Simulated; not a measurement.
MoN(NMe2)3 (C₆H₁₈MoN₄) was relaxed with PBE-D4 (def2-SVP) in these states: charge +1 doublet, charge -1 doublet, neutral singlet. The geometries follow in no particular order.

In the def2 sets Mo takes a core potential; there is no spin–orbit coupling.

A:

```xyz
29

Mo   -0.453   -0.493   -0.051
N    -1.559   -1.702   -0.174
N     0.003   -0.413    1.894
C     0.968    0.562    2.387
C    -0.542   -1.261    2.944
H     0.499    1.228    3.146
H     1.367    1.197    1.570
H     1.825    0.051    2.880
H    -1.268   -1.983    2.530
H     0.279   -1.814    3.456
H    -1.042   -0.637    3.720
N    -1.396    1.137   -0.723
C    -0.711    2.422   -0.765
C    -2.769    1.203   -1.204
H    -0.683    2.817   -1.806
H     0.332    2.346   -0.397
H    -1.246    3.173   -0.141
H    -3.251    0.211   -1.156
H    -3.354    1.929   -0.594
H    -2.790    1.575   -2.254
N     1.072   -1.074   -1.208
C     1.150   -2.308   -1.977
C     2.256   -0.236   -1.345
H     1.288   -2.078   -3.058
H     0.236   -2.913   -1.845
H     2.037   -2.902   -1.659
H     2.174    0.696   -0.749
H     3.165   -0.784   -1.010
H     2.415    0.047   -2.411
```

B:

```csv
atom,x (Å),y (Å),z (Å)
Mo1,-0.001,0.624,0.334
N2,-0.008,2.081,1.115
N3,-0.821,-0.664,1.600
C4,-0.977,-2.069,1.249
C5,-1.330,-0.382,2.934
H6,-0.430,-2.734,1.960
H7,-0.585,-2.282,0.232
H8,-2.049,-2.380,1.263
H9,-1.198,0.688,3.178
H10,-2.415,-0.632,3.014
H11,-0.798,-0.989,3.706
N12,1.905,0.229,-0.050
C13,2.295,-0.989,-0.745
C14,3.059,1.047,0.294
H15,2.838,-0.765,-1.694
H16,1.413,-1.610,-1.009
H17,2.969,-1.623,-0.119
H18,2.738,1.966,0.818
H19,3.766,0.491,0.955
H20,3.632,1.342,-0.619
N21,-1.084,0.892,-1.307
C22,-1.748,2.115,-1.732
C23,-1.298,-0.195,-2.253
H24,-1.372,2.455,-2.728
H25,-1.574,2.923,-0.998
H26,-2.850,1.962,-1.836
H27,-0.794,-1.129,-1.924
H28,-2.383,-0.429,-2.373
H29,-0.900,0.056,-3.266
```

C:

```xyz
29

Mo   -0.579    0.430    0.323
N    -1.810    0.796    1.405
N    -1.205    0.522   -1.624
C    -0.478   -0.149   -2.672
C    -2.499    0.964   -2.074
H    -1.016   -1.060   -3.063
H     0.515   -0.493   -2.310
H    -0.299    0.510   -3.565
H    -3.045    1.467   -1.253
H    -2.431    1.684   -2.937
H    -3.142    0.114   -2.439
N    -0.008   -1.511    0.697
C     0.611   -1.817    1.965
C    -0.914   -2.565    0.308
H    -0.135   -1.941    2.801
H     1.304   -1.005    2.266
H     1.202   -2.774    1.930
H    -1.395   -2.327   -0.664
H    -0.388   -3.554    0.191
H    -1.742   -2.739    1.053
N     1.176    1.402    0.773
C     1.289    2.530    1.659
C     2.467    0.858    0.439
H     1.811    2.271    2.624
H     0.286    2.923    1.919
H     1.884    3.375    1.213
H     2.360   -0.045   -0.198
H     3.119    1.591   -0.112
H     3.061    0.546    1.346
```

Judge from the bond lengths which geometry belongs to which state (an estimate).

A is the charge +1 doublet (Mo1–N12 2.000 Å, Mo1–N21 2.000 Å, Mo1–N3 2.000 Å); B is the neutral singlet (Mo1–N12 1.984 Å, Mo1–N21 1.984 Å, Mo1–N3 1.984 Å); C is the charge -1 doublet (Mo1–N12 2.058 Å, Mo1–N21 2.056 Å, Mo1–N3 2.048 Å).

The restricted singlet is unstable towards broken spin symmetry in Hartree–Fock (as tested in another run); at PBE-D4/def2-SVP this wasn't settled. At PBE-D4/def2-SVP the highest occupied level of the relaxed charge -1 doublet lies above zero (up to 1.68 eV). By energy differences its removal costs 0.16 eV (each at its own geometry, to the charge 0 singlet, at PBE0-D4/def2-TZVP).

Run times: 3 timed runs behind this (PBE-D4/def2-SVP relaxation; inputs of 29 atoms) took 20 s to 3.1 min of wall time each, on one NVIDIA H100 GPU, with 2 threads of AMD EPYC 7R13. Launch command: `dft run in.yaml --threads 2 --pin off --events-out ev --progress --plain --max-ram 32768MiB --backend cuda --devices 0, --max-vram 18GiB`. The hosts and some GPUs were shared, and the program was a development build.
